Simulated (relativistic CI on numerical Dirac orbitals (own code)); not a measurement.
Radial Dirac CI calculation of Mc.

Command:

```sh
python run_levels.py task.json out
```

Input:

```
atom Mc  Z=115  charge=0  electrons=115
nucleus A=290  rms_radius_fm=6.1036
hamiltonian dirac-coulomb  breit=on  qed=on  c_scale=1
orbitals kli  potential=per-configuration
slater_scale 0.5
correlation none
mixing on
grid step=0.0125 r_max=323.6
scf mixing=0.4 start=green max_iterations=150 tolerance=1e-06 node_fill=0.05
configurations
  [Rn] 5f14 6d10 7s2 7p3
  [Rn] 5f14 6d10 7s2 7p2 7d
end
```

Output:

```
SCF 1: [Rn] 5f14 6d10 7s2 7p3
 iter      energy (Ha)   residual   last orbital (Ha)
    1    -50912.433312   2.99e+00     -0.30638
    2    -50941.751933   1.45e+00     -0.18432
    3    -50946.972698   6.24e-01     -0.19937
    4    -50948.192254   6.34e-02     -0.21912
    5    -50948.213722   1.63e-02     -0.21094
    6    -50948.221283   2.85e-02     -0.21814
    7    -50948.219877   5.99e-03     -0.21498
    8    -50948.218968   1.10e-04     -0.21387
    9    -50948.218997   4.87e-05     -0.21390
   10    -50948.219002   1.72e-06     -0.21391
   11    -50948.219002   1.25e-07     -0.21391
SCF 2: [Rn] 5f14 6d10 7s2 7p2 7d
 iter      energy (Ha)   residual   last orbital (Ha)
    1    -50912.619416   2.99e+00     -0.06019
    2    -50941.512153   1.45e+00     -0.05646
    3    -50946.789824   6.13e-01     -0.05809
    4    -50947.970913   7.28e-02     -0.05884
    5    -50947.993948   1.03e-02     -0.05768
    6    -50947.999452   5.75e-03     -0.05779
    7    -50947.999225   1.43e-03     -0.05766
    8    -50947.999684   4.36e-04     -0.05764
    9    -50947.999683   4.25e-04     -0.05764
   10    -50947.999619   2.73e-06     -0.05763
   11    -50947.999621   2.76e-06     -0.05763
   12    -50947.999620   2.96e-07     -0.05762
orbital energies (Ha): 6s -6.4601  6p1/2 -4.8940  6p3/2 -2.8032  6d3/2 -0.9763  6d5/2 -0.7980  7s -0.7537  7p1/2 -0.4033  7p3/2 -0.2139
configuration averages (Ha): Dirac-Coulomb, Breit, QED
  7p3                         -50948.219002   88.828568   62.662837
  7p2 7d                      -50947.999620   88.827782   62.662820
levels: no., configuration, term, J, E (cm-1), weight
   1 7p3                    2P*  3/2              0.0  0.47
   2 7p2 7d                 2D   3/2          25958.9  0.41
   3 7p2 7d                 2D   5/2          25993.9  0.35
   4 7p3                    4S*  3/2          40257.3  0.54
   5 7p3                    2D*  5/2          42885.4  1.00
   6 7p3                    2P*  1/2          46476.4  1.00
   7 7p2 7d                 4F   7/2          71518.7  0.51
   8 7p2 7d                 2P   3/2          71568.9  0.45
   9 7p2 7d                 4F   5/2          71747.0  0.48
  10 7p2 7d                 4D   1/2          72059.7  0.77
  11 7p2 7d                 2F   5/2          72194.1  0.67
  12 7p2 7d                 4D   3/2          72285.4  0.40
  13 7p2 7d                 2G   9/2          73764.2  0.63
  14 7p2 7d                 2F   7/2          73824.4  0.49
lowest total energy -50796.929893 Ha
end: converged
```

Against the reference input this run has: Slater scale 0.5, SCF tolerance 1e-06. The reference run ends at -50796.929260 Ha with Breit and QED terms.

With so few configurations and no correlation, terms lie too far apart (by 10 to 50 % or more near neutrality), their order can be wrong, and levels of other configurations are missing.
